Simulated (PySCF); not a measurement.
Input for PySCF:
```python
from pyscf import gto, scf, dft

mol = gto.M(
    atom='''
Br    1.88530000   -0.43270000   -0.15840000
C    -0.00000000   -0.00000000   -0.00000000
Br   -0.26770000    1.88070000   -0.39740000
Br   -0.59920000   -0.37070000    1.80840000
Br   -1.01850000   -1.07720000   -1.25260000
''',
    basis='6-31g',
    spin=2,
    verbose=4,
)

mf = dft.UKS(mol)
mf.xc = 'b3lyp'
mf.kernel()
```

Q: What does this run give for the total energy, dipole moment, HOMO energy, nuclear repulsion energy, number of basis functions, <S^2>?

A: 
```
Quantity                            Value
-------------------------  --------------
total energy               -10333.1202 Eh
dipole moment                      0.00 D
HOMO energy                      -4.34 eV
nuclear repulsion energy     1456.2584 Eh
number of basis functions             117
<S^2>                               2.002
```

These values belong to the triplet that `spin=2` sets, at a fixed tetrahedral geometry. It is an excited state: the ground state of CBr4 is a closed-shell singlet. The HOMO is the highest occupied spin-up level.

Q: Roughly what does it cost on one core?

A: around 60 core-seconds (rough).
